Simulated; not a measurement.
Values are calculated unless marked as measured or tabulated.
Species: Rf2+. Configuration: [Rn] 5f14 7s2.

Code: a radial shooting solver on a logarithmic mesh with Libxc functionals. Model: Dirac Kohn-Sham, PBE, spin-unpolarised, spherical densities, point nucleus.

Energy parts (hartree):
| part | energy |
|---|---|
| total | -38778.2391 |
| kinetic | 52042.5557 |
| electron-nucleus | -104300.7587 |
| Hartree | 14086.2926 |
| exchange-correlation | -606.3288 |

Orbitals (lengths in bohr, moments of r in powers of bohr; r(max) is where P^2 peaks):
\begin{tabular}{lrrr}
orbital & occ. & eigenvalue (hartree) & r(max) \\ \hline
1s1/2 & 2 & -5799.180 & 0.006307 \\
2s1/2 & 2 & -1138.222 & 0.03963 \\
2p1/2 & 2 & -1100.609 & 0.02710 \\
2p3/2 & 4 & -835.6269 & 0.03777 \\
3s1/2 & 2 & -298.5452 & 0.1130 \\
3p1/2 & 2 & -281.6863 & 0.1038 \\
3p3/2 & 4 & -218.6850 & 0.1247 \\
3d3/2 & 4 & -193.8095 & 0.09488 \\
3d5/2 & 6 & -182.1465 & 0.1002 \\
4s1/2 & 2 & -81.83672 & 0.2505 \\
4p1/2 & 2 & -74.02457 & 0.2456 \\
4p3/2 & 4 & -56.62251 & 0.2846 \\
4d3/2 & 4 & -44.80687 & 0.2708 \\
4d5/2 & 6 & -41.80650 & 0.2813 \\
4f5/2 & 6 & -26.24137 & 0.2329 \\
4f7/2 & 8 & -25.38891 & 0.2374 \\
5s1/2 & 2 & -19.89668 & 0.5055 \\
5p1/2 & 2 & -16.61505 & 0.5144 \\
5p3/2 & 4 & -11.95429 & 0.5906 \\
5d3/2 & 4 & -7.28258 & 0.6198 \\
5d5/2 & 6 & -6.60462 & 0.6429 \\
5f5/2 & 6 & -1.37674 & 0.7355 \\
5f7/2 & 8 & -1.26675 & 0.7512 \\
6s1/2 & 2 & -3.52082 & 1.047 \\
6p1/2 & 2 & -2.50322 & 1.125 \\
6p3/2 & 4 & -1.73687 & 1.339 \\
7s1/2 & 2 & -0.74696 & 2.542 \\
\end{tabular}

The highest occupied level is 7s1/2 at -20.326 eV. The density falls to 0.001 e/bohr^3 at r = 4.25 bohr. Summed over all electrons, <r^2> = 61.29 bohr^2, which gives a Langevin (diamagnetic) susceptibility term of -48.5 x 10^-6 cm^3/mol. For comparison, the ionisation energy in NIST's Atomic Spectra Database is 23.84 eV (theoretical). In exact Kohn-Sham theory the highest level is minus the ionisation energy, but local and semilocal functionals leave it too shallow, through self-interaction and a potential that decays too fast; potentials with the right tail come closer.

The calculation behind this needed 0.35 s (wall time) on one thread (processor not recorded).
